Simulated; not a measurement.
Pu66+, configuration [Ar] 3d10 (the NIST ground configuration).

Calculated with a radial shooting solver on a logarithmic mesh with Libxc functionals: non-relativistic Kohn-Sham, LDA (Slater exchange, Perdew-Wang correlation), spin-unpolarised, spherical densities, point nucleus; relativity is left out, which matters for an element this heavy.

Energy parts (hartree):
total: -23134.2107
kinetic: 23131.2015
electron-nucleus: -49428.5360
Hartree: 3439.7482
exchange-correlation: -276.6245

Orbitals (lengths in bohr, moments of r in powers of bohr; <r^-3> diverges for s and p1/2):
| orbital | occ. | eigenvalue (hartree) | <r^-3> | <r> |
|---|---|---|---|---|
| 1s | 2 | -4013.117 | - | 0.01609 |
| 2s | 2 | -823.4051 | - | 0.06709 |
| 2p | 6 | -803.0418 | 30250 | 0.05653 |
| 3s | 2 | -312.2004 | - | 0.1628 |
| 3p | 6 | -302.6884 | 7287 | 0.1539 |
| 3d | 10 | -285.3842 | 1329 | 0.1328 |

The highest occupied level is 3d at -7765.7 eV. The density falls to 0.001 e/bohr^3 at r = 0.51 bohr. Virial ratio -V/T = 2.00013.

Cost: the calculation behind this took 0.05 s of wall time on one thread (processor not recorded).
